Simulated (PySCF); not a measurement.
BrClFGa (SMILES [F][Ga]([Cl])[Br]), singlet, geometry from GFN2-xTB (such geometries of metal compounds can be far from the true shape).

The PySCF input:
```python
from pyscf import gto, scf, dft, solvent

mol = gto.Mole()
mol.atom = '''
    Ga   -0.498102    0.132823   -0.264443
    F    -1.908661   -0.912078   -0.382734
    Cl   -0.529611    2.023722   -1.116521
    Br    1.189214   -0.866059    0.874949
'''
mol.basis = '6-31g'
mol.charge = 0
mol.spin = 0
mol.verbose = 4
mol.build()

mf = dft.RKS(mol)
mf.xc = 'pbe0'
mf = mf.PCM()
mf.with_solvent.method = 'IEF-PCM'
mf.with_solvent.eps = 1.8819
mf.with_solvent.lebedev_order = 41
mf.kernel()
```

**Question.** What nuclear repulsion energy does PBE0/6-31G, IEF-PCM(n-hexane) run with PySCF give?

**Answer.** 626.3068 Eh

**Question.** Predict the dipole moment from PBE0/6-31G, IEF-PCM(n-hexane).

**Answer.** 1.14 D

**Question.** What is the computed total energy (PBE0/6-31G, IEF-PCM(n-hexane))?

**Answer.** -5057.633297 Ha

**Question.** Estimate the number of basis functions that PBE0/6-31G, IEF-PCM(n-hexane) returns for this input.

**Answer.** 76
